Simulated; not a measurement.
Isolated molecules relaxed with PBE0-D4/def2-TZVP; ΔE leaves out vibrations. CBS: MP2 limit from def2 TZ/QZ plus the TZ coupled-cluster correction, frozen cores. Functionals use def2-TZVPP. Elements past krypton have def2 core potentials. For In outer-core shells are correlated without core-valence functions, which leaves a few kJ/mol of doubt a bond. One conformer a species, not always the lowest.

Consider the redistribution: `N[CH2][InH2]` + `C=CS[SiH2]N` → `N[CH2][InH][NH2]` + `C=CS[SiH3]`.

`N[CH2][InH2]`:

Cartesian coordinates in Å:
```
N 0.614 1.329 -0.107
C 0.018 0.255 0.679
In -0.764 -1.282 -0.638
H 1.353 0.983 -0.706
H 1.025 2.040 0.488
H -0.836 0.651 1.236
H 0.685 -0.206 1.425
H -0.007 -1.471 -2.186
H -2.089 -2.298 -0.190
```

`C=CS[SiH2]N`:

Z-matrix (Å, degrees):
```
Si
N 1 1.710
S 1 2.146 2 118.4
H 1 1.481 2 109.1 3 -117.1
H 1 1.484 2 106.2 3 120.2
H 2 1.008 1 119.4 3 -78.3
H 2 1.008 1 119.9 3 64.0
C 3 1.759 1 99.4 2 71.5
C 8 1.327 3 123.5 1 -148.4
H 8 1.087 3 115.8 1 35.0
H 9 1.084 8 120.3 3 -175.9
H 9 1.084 8 121.9 3 3.3
```

`N[CH2][InH][NH2]`:

Z-matrix (Å, degrees):
```
C
In 1 2.185
N 1 1.457 2 116.0
H 1 1.092 2 108.5 3 -123.0
H 1 1.092 2 108.5 3 123.0
N 2 2.024 1 108.8 3 0.1
H 2 1.720 1 138.1 3 -179.9
H 3 1.012 1 111.1 2 -59.3
H 3 1.012 1 111.1 2 59.2
H 6 1.007 2 124.7 1 0.0
H 6 1.006 2 124.6 1 -180.0
```

`C=CS[SiH3]`:

Cartesian coordinates in Å:
```
C 1.778 0.034 1.341
C 0.759 0.382 0.567
S 0.602 -0.149 -1.105
Si -1.525 -0.268 -1.232
H 2.547 -0.651 1.005
H 1.868 0.444 2.340
H -0.001 1.072 0.922
H -1.833 -0.482 -2.666
H -2.123 1.005 -0.751
H -2.071 -1.386 -0.421
```

CCSD(T)/CBS gives +35.4 kJ/mol.

(1) Another level gave +42.2 kJ/mol. Which?
A. SCS-MP2/def2-TZVPP
B. PBE0/def2-TZVPP
C. ωB97M-V/def2-TZVPP
D. PBE/def2-TZVPP

Largest T1 diagnostic among the species: 0.014.

Answers

(1) B. PBE0 42.2, PBE 32.1, SCS-MP2/def2-TZVPP 38.1, ωB97M-V 46.7 kJ/mol.

From PBE to PBE0 (25 % exact exchange), in def2-TZVPP and without D4, ΔE moves by +10.1 kJ/mol. In def2-TZVPP, CCSD(T) changes the Hartree–Fock value by −17.4 kJ/mol (the triples alone add −3.2 kJ/mol) and MP2 changes it by −18.2 kJ/mol.

CCSD(T)/CBS has its own doubt, a few kJ/mol and more with outer-core shells, so smaller differences from it don't rank the levels.

Wall-clock times of runs on species here (9 to 12 atoms): PBE0-D4/def2-TZVPP single point (4 runs), 2.3 to 4.1 s each on 2 to 4 threads; B97M-V/def2-TZVPP single point (2 runs), 7 to 12 s each on 2 threads; wB97M-V/def2-TZVPP single point (4 runs), 9 to 15 s each on 2 to 4 threads; PBE0-D4/def2-TZVP relaxation (4 runs), 26 s to 1.8 min each on 2 to 4 threads; CCSD(T)/def2-TZVPP single point (4 runs), 9 s to 3 min each on 2 to 4 threads, plus one NVIDIA H100 GPU for one of the runs; PBE0-D4/def2-TZVP vibrational analysis (2 runs), 93 s to 3.6 min each on 2 threads. They ran on AMD EPYC 7R13 or Arm Neoverse V1 (where recorded). Some hosts and some GPUs were shared, and the program was a development build.
